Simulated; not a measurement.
Reaction (ligand exchange at the Si–O bond): `CCO[SiH](C)F` + `BO` → `BO[SiH](C)F` + `CCO`

Gas-phase electronic energies from the program, PBE0-D4/def2-TZVP geometries. CCSD(T)/CBS is the MP2 limit (def2-TZVPP, def2-QZVPP) plus CCSD(T) − MP2 in def2-TZVPP, frozen cores. This one scheme is used for every species. DFT in def2-TZVPP. One conformer a species, not always the lowest.

| level | ΔE (kcal/mol) | difference from CCSD(T)/CBS |
| --- | --- | --- |
| r2SCAN-D4 | 2.4 | 0.3 |
| PBE0-D4 | 2.4 | 0.3 |
| ωB97X-V | 2.4 | 0.3 |
| r2SCAN | 2.2 | 0.1 |
| PBE0 | 1.9 | -0.2 |
| HF/def2-TZVPP | 0.6 | -1.5 |
| SCS-MP2/def2-TZVPP | 2.2 | 0.1 |
| CCSD(T)/def2-TZVPP | 2.3 | 0.2 |
| HF/def2-QZVPP | 0.5 | -1.6 |
| MP2/CBS(def2) | 2.3 | 0.2 |
| CCSD(T)/CBS | 2.1 | 0 |

Largest T1 diagnostic among the species: 0.014.

The D4 term adds +0.8 kcal/mol with B3LYP and +0.5 kcal/mol with PBE0; it sums over pairs of atoms, weighted by their polarisabilities, and B3LYP, whose exchange is more repulsive, gets the larger term. In def2-TZVPP, CCSD(T) changes the Hartree–Fock value by +1.7 kcal/mol (the triples alone add +0.3 kcal/mol) and MP2 changes it by +1.9 kcal/mol.

B3LYP here is the variant with VWN-RPA as its local correlation; programs differ in this.

CCSD(T)/CBS has its own doubt, a few kJ/mol and more with outer-core shells, so smaller differences from it don't rank the levels.

Wall-clock times of runs on species here (5 to 15 atoms): PBE0-D4/def2-TZVPP single point (4 runs), 0.65 to 4.1 s each on 2 to 4 threads, plus one NVIDIA H100 GPU for one of the runs; PBE0-D4/def2-TZVP vibrational analysis (2 runs), 13 to 63 s each on 2 threads. They ran on AMD EPYC 7R13 or Arm Neoverse V2 (where recorded). Some hosts and some GPUs were shared, and the program was a development build.
